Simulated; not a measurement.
Two isomers of CH6BBrSi: A = `B[SiH2]CBr`, B = `[SiH3]BCBr`.

Isolated molecules relaxed with PBE0-D4/def2-TZVP; ΔE leaves out vibrations. CCSD(T)/CBS adds triple-zeta CCSD(T) − MP2 to the extrapolated MP2 energy (def2 sets, frozen cores). DFT in def2-TZVPP. B3LYP here is the variant with VWN-RPA as its local correlation; programs differ in this. For Br outer-core shells are correlated without core-valence functions, which leaves a few kJ/mol of doubt a bond. Scalar relativity is left out up to krypton. One conformer a species, not always the lowest. Close contacts that the SMILES don't draw, and that count in the energies: Br···B 2.29 Å in `[SiH3]BCBr`.

(1) Which isomer does CCSD(T)/CBS put lower? Give the gap. (Estimate.)

(2) Give E(B) − E(A) in kJ/mol with B3LYP, PBE0-D4, CCSD/def2-TZVPP, CCSD(T)/def2-TZVPP, r2SCAN-D4, ωB97M-V, B3LYP-D4. (Estimate.)

Largest T1 diagnostic: 0.011.

Results:

(1) Computed: B, by 40.5 kJ/mol.

(2) The calculation gave: B3LYP -35.0, PBE0-D4 -47.0, CCSD/def2-TZVPP -35.9, CCSD(T)/def2-TZVPP -41.5, r2SCAN-D4 -46.1, ωB97M-V -40.3, B3LYP-D4 -38.0. None reverses the order clearly.

From PBE to PBE0 (25 % exact exchange), in def2-TZVPP and without D4, E(B) − E(A) moves by +4.7 kJ/mol. In def2-TZVPP, CCSD(T) changes the Hartree–Fock value by −28.3 kJ/mol (the triples alone add −5.7 kJ/mol) and MP2 changes it by −32.2 kJ/mol.

Wall times of runs on species here (10 atoms): PBE0-D4/def2-TZVPP single point (2 runs), 3.2 s each; B3LYP-D4/def2-TZVPP single point (2 runs), 4.8 to 4.9 s each; PBE0-D4/def2-TZVP relaxation (2 runs), 24 to 28 s each; CCSD(T)/def2-TZVPP single point (2 runs), 2.3 min each. They ran on 4 threads of Arm Neoverse V2. The hosts were shared, so the times are rough. The program was a development build.
